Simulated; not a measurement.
**What each rung costs, and what it gives**

Saddle point of CH9BOSi, singlet (CH₅BO ([BH2][O][CH3]) + SiH₄ → BSiH₅ ([BH2][SiH3]) + CH₄O ([CH3][OH]) (still joined by a long B–O bond); bonds formed: B1–Si7, O2–H6; bonds broken: H6–Si7; bonds weakened to dative contacts: B1–O2), PBE0-D4/def2-TZVP structure:

B1  (-0.778, -0.118, 0.613)
O2  (0.524, 0.644, 1.027)
C3  (0.792, 1.814, 0.274)
H4  (-1.240, -0.717, 1.542)
H5  (-1.504, 0.521, -0.099)
H6  (0.554, -0.356, 0.299)
Si7  (-0.222, -1.732, -0.737)
H8  (1.746, 2.223, 0.609)
H9  (-0.005, 2.545, 0.435)
H10  (0.849, 1.593, -0.798)
H11  (0.653, -2.826, -0.232)
H12  (-1.617, -2.236, -0.833)
H13  (0.250, -1.355, -2.099)
(Å)

Barriers are electronic and count from the start structure reached by relaxing down the imaginary mode.

Program: an electronic-structure code. Basis: as named in each row. Cores are frozen in the correlated methods. B3LYP uses VWN-RPA correlation. Extrapolation: Hartree–Fock as exp(−7.88 √X), correlation as X^−2.97.

Times are rough, for one single point on 4 threads of a shared host (Arm Neoverse V1).

The estimate by CCSD(T) at an estimated basis limit (MP2 extrapolated from triple and quadruple zeta, plus CCSD(T) − MP2 in triple zeta) is 48.55 kcal/mol.

```csv
method,basis,time (s),barrier (kcal/mol),method less estimate
HF,STO-3G,under 1,77.11,28.56
PBE-D4,STO-3G,under 1,41.49,-7.06
SPW92,def2-SVP,under 1,28.72,-19.83
B3LYP-D4,6-31G,under 1,51.46,2.91
PBE-D4,def2-SVP,under 1,37.38,-11.17
PBE0-D4,def2-SVP,under 1,41.77,-6.78
SPW92,def2-TZVPP,1,29.02,-19.53
PBE-D4,def2-TZVPP,2,37.30,-11.25
BLYP-D4,def2-TZVPP,2,46.58,-1.97
B3LYP-D4,def2-TZVPP,3,49.26,0.71
BHLYP-D4,def2-TZVPP,3,55.01,6.46
PBE0-D4,def2-TZVPP,3,41.54,-7.01
CAM-B3LYP-D4,def2-TZVPP,3,50.38,1.83
wB97M-V,def2-SVP,4,47.74,-0.81
r2SCAN-D4,def2-TZVPP,4,41.71,-6.84
CCSD(T),def2-SVP,4,52.74,4.19
r2SCAN0-D4,def2-TZVPP,4,44.62,-3.93
PBE-QIDH,def2-TZVPP,6,45.31,-3.24
RPA on PBE,def2-TZVPP,6,49.68,1.13
B2PLYP,def2-TZVPP,6,50.14,1.58
wB97X-V,def2-TZVPP,8,47.98,-0.57
wB97M-V,def2-TZVPP,9,48.12,-0.43
B97M-V,def2-TZVPP,10,45.87,-2.68
MP2,def2-QZVPP,25,46.83,-1.72
CCSD(T),def2-TZVPP,140,48.96,0.41
```

All methods are single points on the PBE0-D4 structures.

No T1 diagnostic of these runs exceeds 0.014.

Labels in which every atom is bracketed show which atoms are joined, not bond orders.
